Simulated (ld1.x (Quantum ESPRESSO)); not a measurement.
# An odd input for ld1.x (Quantum ESPRESSO) 7.5 (Ni)

Command:

```bash
ld1.x < Ni.in > Ni.out
```

Input:

```
&input
   title='Ni', zed=28., rel=0, dft='PBESOL', iswitch=3,
   config='[Ar] 3d8 4s1.75 4p0.25',
   nld=3, rlderiv=1.75, eminld=-10.0, emaxld=5.0, deld=0.04
 /
 &inputp
   pseudotype=3, zval=30.0, lpaw=.true., tm=.true., lloc=-1, rcloc=0.90,
   nlcc=.true., new_core_ps=.true.,
   which_augfun='BESSEL', rmatch_augfun=0.65,
   file_pseudopw='Ni.UPF', file_wfcaegen='ae.wfc', file_wfcncgen='nc.wfc', file_beta='beta', file_chi='chi', file_wfcusgen='us.wfc'
 /
6
3S  1  0   2.00   0.00  1.00  1.20  0.0
4S  2  0   1.75   0.00  1.00  1.20  0.0
3P  2  1   6.00   0.00  1.30  1.60  0.0
4P  3  1   0.25   0.00  1.30  1.60  0.0
3D  3  2   8.00   0.00  0.65  0.75  0.0
3D  3  2   0.00   3.45  0.65  0.75  0.0
 &test
   configts(1)='3s2 3p6 3d8 4s1.75 4p0.25'
 /
```

This is an input that runs to its end, with one change: valence charge typed as zval=30.0. The unchanged file is no sound one. The ghost test of this file was not conclusive. Its overlap operator is not positive definite in a basis up to 400 Ry (lowest eigenvalue p -2.05), so the file is unfit for use: the generalised eigenproblem breaks down once the basis is large enough, and its test numbers describe a broken file.

Question: How does the run end?

Answer: The program refuses the input: "ld1_readin: supplied ( 30.00) and calculated ( 18.00) valence charge do not match".

```
Program LD1 v.7.5

 %%%%%%%%%%%%%%%%%%%%%%%%%%%%%%%%%%%%%%%%%%%%%%%%%%%%%%%%%%%%%%%%%%%%%%%%%%%%%%
     Error in routine ld1_readin (1):
     supplied ( 30.00) and calculated ( 18.00) valence charge do not match
 %%%%%%%%%%%%%%%%%%%%%%%%%%%%%%%%%%%%%%%%%%%%%%%%%%%%%%%%%%%%%%%%%%%%%%%%%%%%%%

     stopping ...
```
